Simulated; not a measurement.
Species: Md2+. Configuration: [Rn] 5f12 6f1 (not the ground configuration). Calculated with a radial shooting solver on a logarithmic mesh with Libxc functionals: Dirac Kohn-Sham, BLYP, spin-unpolarised, spherical densities, point nucleus; open shells fill j = l - 1/2 first.

X-ray form factor f0, the Fourier transform of the density (f0(0) = 99):

| sin(theta)/lambda (1/angstrom) | f0 (electrons) |
|---|---|
| 0.05 | 97.628 |
| 0.1 | 94.665 |
| 0.15 | 90.915 |
| 0.2 | 86.481 |
| 0.25 | 81.709 |
| 0.3 | 76.958 |
| 0.4 | 68.299 |
| 0.5 | 61.125 |
| 0.6 | 55.266 |
| 0.8 | 46.299 |
| 1 | 39.710 |
| 1.25 | 33.450 |
| 1.5 | 28.428 |
| 2 | 20.777 |

The run behind this took 0.25 s (wall time) on one thread (processor not recorded).
